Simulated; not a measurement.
Reactions of CH3Cl3OSi, SMILES `CO[Si](Cl)(Cl)Cl`.

Calculated with an electronic-structure code (gas phase, PBE0-D4/def2-TZVP geometries, no zero-point term in ΔE). CCSD(T)/CBS is the MP2 limit (def2-TZVPP, def2-QZVPP) plus CCSD(T) − MP2 in def2-TZVPP, frozen cores. This one scheme is used for every species. Elements past krypton have def2 core potentials. For Br, Sn outer-core shells are correlated without core-valence functions, which leaves a few kJ/mol of doubt a bond. Scalar relativity is left out up to krypton. Each species was taken in one conformer, which may not be the lowest.

(1) Order these by ΔE at CCSD(T)/CBS, lowest first. (Best estimate.)
A. `CO[Si](Cl)(Cl)Cl` + `O[Si](F)(F)F` → `F[Si](F)(F)O[Si](Cl)(Cl)Cl` + CH₃OH
B. `CO[Si](Cl)(Cl)Cl` + H₂O → `CO[Si](O)(Cl)Cl` + HCl
C. `CO[Si](Cl)(Cl)Cl` + `C[NH][SnH2][NH]C` → `CN[Si](Cl)(Cl)Cl` + `C[NH][SnH2][O]C`
D. `CO[Si](Cl)(Cl)Cl` + `[SiH3][O][AlH][Br]` → `CO[SiH](Cl)Cl` + `[SiH3][O][Al]([Cl])[Br]`
E. `CO[Si](Cl)(Cl)Cl` + `CC(C)N` → `CC(C)N[Si](Cl)(Cl)Cl` + CH₃OH
F. `CO[Si](Cl)(Cl)Cl` + `C#C` → `C#C[Si](Cl)(Cl)Cl` + CH₃OH

Largest T1 diagnostic: 0.013, for `C#C`.

Answers

(1) D (-0.66 eV), B (-0.14 eV), A (-0.03 eV), C (+0.13 eV), E (+0.38 eV), F (+0.82 eV).

Wall times of runs on species here: PBE0-D4/def2-TZVP vibrational analysis (14 runs), 0.8 s to 3.6 min each. They ran on 2 to 8 threads of various AMD EPYC and Arm Neoverse processors (where recorded), plus one NVIDIA H100 GPU for 2 of the runs. Some shared hosts and GPUs; development build.
